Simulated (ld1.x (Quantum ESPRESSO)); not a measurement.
How hard is this Ac (Z = 89) TM potential?

* Element: actinium
* Generator: ld1.x (Quantum ESPRESSO) 7.5
* Type: norm-conserving Troullier–Martins (Kleinman–Bylander form)
* Functional: Wu–Cohen
* Relativity: fully relativistic
* Frozen core: [Xe] 4f14 5d10 6s2
* Valence charge: 9
* Reference configuration: 6p6 6d1 7s2 7p0
* Partial waves: 6p (bound): rc 2.05 bohr; 6d (bound): rc 2.95 bohr; 5f channel at 0.05 Ry: rc 1.20 bohr; 7s (bound): rc 3.70 bohr
* Local potential: the s channel
* Core correction: Bessel-smoothed model core, default radius (core density twice the valence density)

Open shells are filled in proportion to 2j + 1 (rel_dist='average').

The pseudo-atom Hamiltonian at the reference potential is diagonalised in spherical Bessel functions j_l(qr) that vanish at 20 bohr, with q² up to the cutoff. All-electron valence levels (Ry): 6p1/2 -1.8440, 7p1/2 -0.1136, 6p3/2 -1.3496, 7p3/2 -0.0752, 6d3/2 -0.1834, 6d5/2 -0.1556, 7s -0.2926.

Q: How do the lowest levels (Ry) of each channel move with the cutoff, and are there ghosts?

A:

```tsv
cutoff (Ry)	p1/2 #1	p1/2 #2	p1/2 #3	p3/2 #1	p3/2 #2	p3/2 #3	d3/2 #1	d5/2 #1	f5/2 #1	f5/2 #2	f7/2 #1	f7/2 #2	s #1	s #2	Σ f·Δε (mRy)
8	-1.7565	-0.0801	0.0515	-1.2594	-0.0581	0.0605	-0.1826	-0.1552	0.0903	0.1974	0.0903	0.1973	-0.2925	0.0008	536.8
10	-1.7581	-0.0803	0.0514	-1.2759	-0.0591	0.0601	-0.1832	-0.1554	0.0903	0.1973	0.0903	0.1973	-0.2925	0.0008	467.1
15	-1.8063	-0.0812	0.0511	-1.3331	-0.0607	0.0593	-0.1833	-0.1556	0.0902	0.1971	0.0902	0.1969	-0.2926	0.0008	141.9
18	-1.8253	-0.0815	0.0510	-1.3430	-0.0609	0.0592	-0.1834	-0.1557	0.0902	0.1969	0.0902	0.1967	-0.2926	0.0008	64.1
21	-1.8362	-0.0816	0.0510	-1.3463	-0.0610	0.0592	-0.1834	-0.1557	0.0902	0.1967	0.0902	0.1964	-0.2926	0.0008	29.2
30	-1.8412	-0.0817	0.0510	-1.3474	-0.0610	0.0592	-0.1834	-0.1557	0.0901	0.1953	0.0900	0.1947	-0.2926	0.0008	14.8
35	-1.8420	-0.0818	0.0510	-1.3486	-0.0611	0.0592	-0.1834	-0.1557	0.0899	0.1937	0.0898	0.1926	-0.2926	0.0008	8.4
40	-1.8428	-0.0818	0.0510	-1.3492	-0.0611	0.0592	-0.1834	-0.1557	0.0898	0.1915	0.0896	0.1900	-0.2926	0.0008	4.5
45	-1.8437	-0.0818	0.0509	-1.3495	-0.0611	0.0592	-0.1834	-0.1557	0.0893	0.1840	0.0891	0.1810	-0.2926	0.0008	1.3
55	-1.8440	-0.0818	0.0509	-1.3495	-0.0611	0.0592	-0.1834	-0.1557	0.0874	0.1447	0.0872	0.1448	-0.2926	0.0008	0.6
60	-1.8440	-0.0818	0.0509	-1.3496	-0.0611	0.0592	-0.1834	-0.1557	0.0834	0.1158	0.0843	0.1212	-0.2926	0.0008	0.5
400	-1.8441	-0.0818	0.0509	-1.3496	-0.0611	0.0592	-0.1834	-0.1557	-0.0057	0.0925	0.0218	0.0935	-0.2926	0.0008	0.0
```

Result: no extra level below or beside the all-electron valence levels (p1/2, p3/2, d3/2, d5/2, f5/2, f7/2, s tested); 10 mRy is reached at 35 Ry and 1 mRy at 50 Ry.

Its largest configuration-test error is -517 meV.

The run behind this took 3.9 s of wall time on one thread (processor not recorded).
